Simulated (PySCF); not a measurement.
# Distorted geometries of Nd(HCS2)3

Nd(HCS2)3 (singlet in the valence; each metal's 4f electrons, 3 of them, lie in its core potential, out of spins and levels). PySCF 2.14.0, RKS r2SCAN, Nd lcecp-1-SVP with ECP49, S def2-SVP, C def2-SVP, H def2-SVP; non-relativistic Hamiltonian with scalar-relativistic core potentials where named; density fitting; no spin-orbit coupling. Relaxed geometry:

```xyz
13

Nd    0.0000    0.0000    0.0000
S     2.4197   -0.5139    1.4481
S     2.4197    0.5139   -1.4481
C     3.1413    0.0000    0.0000
H     4.2450    0.0000    0.0000
S    -0.7648    2.3525    1.4481
S    -1.6549    1.8385   -1.4481
C    -1.5706    2.7204    0.0000
H    -2.1225    3.6763    0.0000
S    -1.6549   -1.8385    1.4481
S    -0.7648   -2.3525   -1.4481
C    -1.5706   -2.7204    0.0000
H    -2.1225   -3.6763    0.0000
```

Order these distorted geometries by energy above the relaxed one, lowest first.
A.
```xyz
13

Nd   -0.0034   -0.0335   -0.0493
S     2.4930   -0.4209    1.4141
S     2.4633    0.5573   -1.4443
C     3.1698    0.0286    0.0668
H     4.2467   -0.0221   -0.0225
S    -0.8583    2.2878    1.4464
S    -1.6303    1.8663   -1.4222
C    -1.6045    2.7316    0.1187
H    -2.1337    3.6246    0.0250
S    -1.5927   -1.9236    1.3992
S    -0.8945   -2.3907   -1.4717
C    -1.6133   -2.7082   -0.0438
H    -2.0421   -3.5970   -0.0164
```
B.
```xyz
13

Nd    0.1464    0.1416    0.0821
S     2.3901   -0.6441    1.2830
S     2.5799    0.3802   -1.3993
C     2.9531    0.1840    0.0204
H     4.3551   -0.0306    0.0059
S    -0.6219    2.6428    1.6886
S    -1.6779    2.0074   -1.4125
C    -1.6209    2.9523    0.0333
H    -2.2539    3.5507   -0.3310
S    -1.7915   -1.9368    1.5208
S    -0.9784   -2.7477   -1.3930
C    -1.6553   -2.7399    0.0931
H    -1.8247   -3.7600   -0.1915
```
C.
```xyz
13

Nd    0.0153   -0.0417    0.0220
S     2.3993   -0.4831    1.4235
S     2.4285    0.4828   -1.4718
C     3.1177    0.0197    0.0300
H     4.2284    0.0038   -0.0098
S    -0.8069    2.3624    1.4943
S    -1.6467    1.8146   -1.4635
C    -1.5999    2.6753   -0.0362
H    -2.1152    3.6881    0.0096
S    -1.6310   -1.8143    1.5189
S    -0.7696   -2.3597   -1.4351
C    -1.5379   -2.6761    0.0067
H    -2.0820   -3.6718   -0.0886
```

C (0.29 eV), A (1.02 eV), B (6.86 eV).

Which forces (eV/Å) act in the one that lies 6.86 eV up?


```
Nd   -2.44  -0.05  -0.04
S    -1.29  -1.34   4.01
S    -3.87   2.64 -10.16
C     9.37  -2.97   5.79
H    -3.14   1.42   0.76
S    -1.93   0.22  -3.86
S     1.15  -0.71   0.96
C     6.94  -7.59   3.16
H    -5.60   7.10  -0.69
S     0.44   1.46   0.29
S     2.65   3.74  -2.92
C     0.02  -2.03  -0.23
H    -2.29  -1.89   2.92
```
Forces carry noise of the integration grid, about 0.01 to 0.03 eV/Å.

No frequency check is given that shows the relaxed geometry to be a minimum. An lcecp potential fixes the number of 4f electrons, so in runs with it no electron can move into or out of that shell.

Timing: 4 timed runs behind this (inputs of 13 atoms) took 15 s to 6 min of wall time each, on 4 threads of Intel Xeon 6975P-C (Granite Rapids). The hosts were shared with other jobs.
